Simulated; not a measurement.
All-electron atom: Pa2+ in [Rn] 5f2.5 6d0.5 (fractional occupations, a model configuration). Calculated with a radial shooting solver on a logarithmic mesh with Libxc functionals: scalar-relativistic Kohn-Sham, r2SCAN, spin-polarised, spherical densities, finite nucleus; open shells are filled with parallel spins first (spin-orbit coupling, left out, can overturn this in heavy ions); meta-GGA in the generalised Kohn-Sham scheme; Fermi nuclear charge, rms radius 5.6995 fm.

Local quantities along the radius. ELF = 1/(1 + alpha^2) is the electron localisation function; alpha = (tau - tau_W)/tau_unif compares the Pauli kinetic energy density with that of the uniform gas (summed over spins); r v_xc is r times the local exchange-correlation potential of spin up (hartree bohr, multiplicative part alone); 4 pi r^2 rho is in e/bohr; s = |grad rho|/(2 (3 pi^2)^(1/3) rho^(4/3)) is the reduced gradient. tau is taken from the large components.

r (bohr),ELF,alpha,r v_xc,4 pi r^2 rho,s
0.001194,0.999,0.02300,-0.1972,26.23,0.8580
0.001391,0.999,0.02490,-0.2151,31.77,0.8054
0.001619,0.999,0.02726,-0.2352,38.25,0.7611
0.0019,0.999,0.03040,-0.2587,46.15,0.7229
0.002211,0.999,0.03422,-0.2835,54.69,0.6940
0.002575,0.998,0.03915,-0.3105,64.18,0.6719
0.003021,0.998,0.04603,-0.3414,75.06,0.6557
0.003517,0.997,0.05486,-0.3730,85.95,0.6469
0.004095,0.996,0.06696,-0.4066,96.96,0.6443
0.004805,0.993,0.08501,-0.4439,108.1,0.6483
0.005594,0.988,0.1099,-0.4813,117.4,0.6585
0.006512,0.979,0.1468,-0.5207,124.8,0.6745
0.007642,0.959,0.2064,-0.5644,129.7,0.6965
0.008897,0.920,0.2949,-0.6058,131.0,0.7196
0.01036,0.843,0.4319,-0.6358,129.2,0.7391
0.01215,0.703,0.6502,-0.6252,124.6,0.7440
0.01415,0.535,0.9321,-0.5748,119.3,0.7165
0.01647,0.398,1.230,-0.5685,115.6,0.6413
0.01933,0.336,1.406,-0.6460,116.3,0.5143
0.0225,0.364,1.323,-0.6963,123.3,0.3872
0.0262,0.467,1.068,-0.7758,136.6,0.3031
0.03074,0.610,0.7997,-0.9120,154.7,0.2813
0.03579,0.710,0.6389,-1.003,170.2,0.3109
0.04167,0.744,0.5859,-1.060,178.1,0.3680
0.04889,0.699,0.6557,-1.091,174.1,0.4354
0.05692,0.569,0.8696,-1.066,160.7,0.4749
0.06627,0.411,1.196,-1.027,146.2,0.4438
0.07776,0.350,1.362,-0.9802,140.8,0.3208
0.09053,0.439,1.130,-1.196,149.7,0.2167
0.1054,0.602,0.8130,-1.403,164.8,0.2128
0.1237,0.703,0.6500,-1.523,170.8,0.2934
0.144,0.671,0.7009,-1.498,156.3,0.3996
0.1676,0.490,1.019,-1.355,128.4,0.4665
0.1967,0.309,1.494,-1.216,106.0,0.3696
0.229,0.366,1.317,-1.395,105.5,0.1867
0.2666,0.581,0.8488,-1.694,117.9,0.1607
0.3128,0.711,0.6371,-1.852,121.5,0.2666
0.3642,0.688,0.6730,-1.773,104.0,0.4081
0.424,0.527,0.9472,-1.571,75.09,0.5346
0.4975,0.329,1.427,-1.369,50.75,0.5260
0.5792,0.353,1.354,-1.362,40.74,0.3670
0.6743,0.557,0.8915,-1.581,37.65,0.3178
0.7913,0.656,0.7248,-1.592,32.94,0.4154
0.9212,0.574,0.8615,-1.500,25.39,0.5375
1.072,0.421,1.174,-1.374,18.01,0.6000
1.258,0.364,1.322,-1.339,12.99,0.5530
1.465,0.467,1.069,-1.343,10.33,0.5134
1.706,0.602,0.8135,-1.340,8.215,0.5846
2.002,0.635,0.7575,-1.268,5.795,0.7750
2.33,0.539,0.9252,-1.088,3.567,1.062
2.713,0.335,1.410,-0.8886,1.865,1.488
3.183,0.128,2.605,-0.6189,0.7973,2.144
3.706,0.040,4.895,-0.5293,0.3138,3.015
4.314,0.013,8.812,-0.4198,0.1137,4.249
5.063,0.004,15.98,-0.3125,0.03575,6.384
5.894,0.001,30.46,-0.2194,0.01037,10.28
6.861,0.000,68.55,-0.1363,0.002418,18.36
8.052,0.000,203.2,-0.06879,0.0003808,38.08

On this mesh the ELF has minima near r = 0.019, 0.078, 0.20, 0.50, 1.3 bohr, which separate the shells, and maxima near 0.042 (0.74), 0.12 (0.70), 0.31 (0.71), 0.79 (0.66), 2.0 (0.64).

The calculation behind this needed 0.41 s of wall time on one thread (processor not recorded).
